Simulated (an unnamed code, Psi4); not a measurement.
Species: methyl-[(E)-prop-1-enyl]silane, C4H10Si (charge 0, singlet). SMILES: C/C=C/[SiH2]C
Coordinates optimised at B3LYP-D3(BJ)/def2-TZVP (unnamed code):
```
C
C 1 1.3342
H 2 1.0887 1 118.89
H 1 1.0902 2 117.36 3 -179.88
C 2 1.4958 3 115.27 1 -179.88
H 5 1.0905 2 111.58 3 -179.98
H 5 1.0941 6 108.47 2 -122.39
H 5 1.0941 6 108.46 7 -115.30
Si 1 1.8588 4 118.64 2 179.58
H 9 1.4855 1 108.11 4 177.73
H 9 1.4870 10 108.26 3 121.06
C 9 1.8778 10 110.26 11 118.57
H 12 1.0916 9 110.81 10 59.43
H 12 1.0919 13 108.23 9 121.99
H 12 1.0922 13 107.96 14 116.50
```
Charge 0, spin multiplicity 1.

Wanted: atomisation energy, in kcal/mol. Set-up: valence correlation only; UHF or UKS for open shells; spin-orbit terms left out; 6-31G* and kin with 6d, 5d where marked; non-relativistic; atomisation electronic, to ground-state atoms; no dispersion term unless named. CBS(X,Y): correlation extrapolated as X^-3; Hartree-Fock from the larger set. Ab initio and DFT rows: single points at B3LYP-D3(BJ) geometries (unnamed code).

```
species        coefficient  E at wB97X-D/6-31G* (Psi4), Eh  E at PBE/def2-TZVPD (unnamed code), Eh
-------------  -----------  ------------------------------  --------------------------------
C/C=C/[SiH2]C           -1                      -447.85600                        -447.61104
C atom                  +4                       -37.83024                         -37.79605
H atom                 +10                        -0.50061                          -0.49962
Si atom                 +1                      -289.34133                        -289.22297
```

Coupled cluster (unnamed code) is a level with limits of its own, used here on species with T1 under 0.025 (0.045 for open shells) and stable references: CCSD(T)/CBS(cc-pV(T+d)Z,cc-pV(Q+d)Z). Value to compare with, CCSD(T)/CBS(cc-pV(T+d)Z,cc-pV(Q+d)Z) (unnamed code): 1375.0 kcal/mol. 1 Eh = 627.5095 kcal/mol.

Task: Work the quantity out at each level, and compare with CCSD(T)/CBS(cc-pV(T+d)Z,cc-pV(Q+d)Z) (unnamed code).

Result: 
- wB97X-D/6-31G*: the sum of coefficient times E is 2.18761 Eh, or 1372.75 kcal/mol. Result: 1372.7 kcal/mol. Its difference against CCSD(T)/CBS(cc-pV(T+d)Z,cc-pV(Q+d)Z) (unnamed code) is -2.3 kcal/mol.
- PBE/def2-TZVPD: the sum of coefficient times E is 2.20767 Eh, or 1385.33 kcal/mol. Result: 1385.3 kcal/mol. Its difference against CCSD(T)/CBS(cc-pV(T+d)Z,cc-pV(Q+d)Z) (unnamed code) is 10.3 kcal/mol.
